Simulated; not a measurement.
Results of a calculation; reference values are marked as such.
Species: Fr. Configuration: [Rn] 7s1.

Level of theory: scalar-relativistic Kohn-Sham, PBE, spin-polarised, spherical densities, finite nucleus; open shells are filled with parallel spins first (spin-orbit coupling, left out, can overturn this in heavy ions); Fermi nuclear charge, rms radius 5.6951 fm (a radial shooting solver on a logarithmic mesh with Libxc functionals).

Energy parts (Ry):
total: -48496.8100
kinetic: 55784.6399
electron-nucleus: -121775.5646
Hartree: 18349.6010
exchange-correlation: -855.4862

Orbitals (lengths in bohr, moments of r in powers of bohr; <r^-3> diverges for s and p1/2; r(max) is where P^2 peaks; r(90%) holds 90 % of the orbital's charge):
\begin{tabular}{lrrrrrr}
orbital & occ. & eigenvalue (Ry) & <r^2> & <r^-3> & r(90%) & r(max) \\ \hline
1s up & 1 & -7446.055 & 0.0003057 & - & 0.0273 & 0.008955 \\
1s down & 1 & -7446.055 & 0.0003057 & - & 0.0273 & 0.008955 \\
2s up & 1 & -1362.325 & 0.004600 & - & 0.0970 & 0.05254 \\
2s down & 1 & -1362.325 & 0.004600 & - & 0.0970 & 0.05254 \\
2p up & 3 & -1152.164 & 0.004005 & 37590 & 0.0934 & 0.04426 \\
2p down & 3 & -1152.164 & 0.004005 & 37590 & 0.0934 & 0.04426 \\
3s up & 1 & -336.0612 & 0.02949 & - & 0.236 & 0.1483 \\
3s down & 1 & -336.0611 & 0.02949 & - & 0.236 & 0.1483 \\
3p up & 3 & -276.7963 & 0.03102 & 8921 & 0.245 & 0.1497 \\
3p down & 3 & -276.7961 & 0.03102 & 8921 & 0.245 & 0.1497 \\
3d up & 5 & -220.7799 & 0.02575 & 1039 & 0.230 & 0.1221 \\
3d down & 5 & -220.7798 & 0.02575 & 1039 & 0.230 & 0.1221 \\
4s up & 1 & -81.29974 & 0.1384 & - & 0.501 & 0.3317 \\
4s down & 1 & -81.29956 & 0.1384 & - & 0.501 & 0.3317 \\
4p up & 3 & -61.89172 & 0.1597 & 2270 & 0.542 & 0.3519 \\
4p down & 3 & -61.89151 & 0.1597 & 2270 & 0.542 & 0.3519 \\
4d up & 5 & -40.81947 & 0.1764 & 237.7 & 0.580 & 0.3561 \\
4d down & 5 & -40.81923 & 0.1764 & 237.7 & 0.580 & 0.3561 \\
4f up & 7 & -17.94605 & 0.1863 & 51.09 & 0.622 & 0.3143 \\
4f down & 7 & -17.94581 & 0.1863 & 51.09 & 0.622 & 0.3143 \\
5s up & 1 & -16.27960 & 0.6290 & - & 1.06 & 0.7041 \\
5s down & 1 & -16.27921 & 0.6290 & - & 1.06 & 0.7041 \\
5p up & 3 & -10.54889 & 0.8069 & 484.6 & 1.21 & 0.7826 \\
5p down & 3 & -10.54833 & 0.8069 & 484.6 & 1.21 & 0.7826 \\
5d up & 5 & -4.23342 & 1.221 & 38.27 & 1.52 & 0.9070 \\
5d down & 5 & -4.23238 & 1.221 & 38.28 & 1.52 & 0.9070 \\
6s up & 1 & -2.08665 & 3.492 & - & 2.53 & 1.580 \\
6s down & 1 & -2.08408 & 3.482 & - & 2.53 & 1.580 \\
6p up & 3 & -0.89831 & 5.845 & 59.91 & 3.33 & 1.939 \\
6p down & 3 & -0.89055 & 5.757 & 60.69 & 3.30 & 1.936 \\
7s up & 1 & -0.17300 & 33.83 & - & 8.09 & 4.604 \\
\end{tabular}

The highest occupied level is 7s up at -2.354 eV. The density falls to 0.001 e/bohr^3 at r = 4.91 bohr. The spin density at the nucleus is 52.06 e/bohr^3 (1s 0.18, 2s 0.04, 3s 0.01, 4s -0.01, 5s -0.03, 6s -1.13, 7s 53.00). For comparison, the ionisation energy in NIST's Atomic Spectra Database is 4.073 eV (measured). In exact Kohn-Sham theory the highest level is minus the ionisation energy, but local and semilocal functionals leave it too shallow, through self-interaction and a potential that decays too fast; potentials with the right tail come closer. Spin moment in Bohr magnetons: 1. The electron density at the nucleus is 4.459e+06 e/bohr^3 (large components only). Summed over all electrons, <r^2> = 100.1 bohr^2, which gives a Langevin (diamagnetic) susceptibility term of -79.3 x 10^-6 cm^3/mol.

The run behind this took 0.26 s of wall time on one thread (processor not recorded).
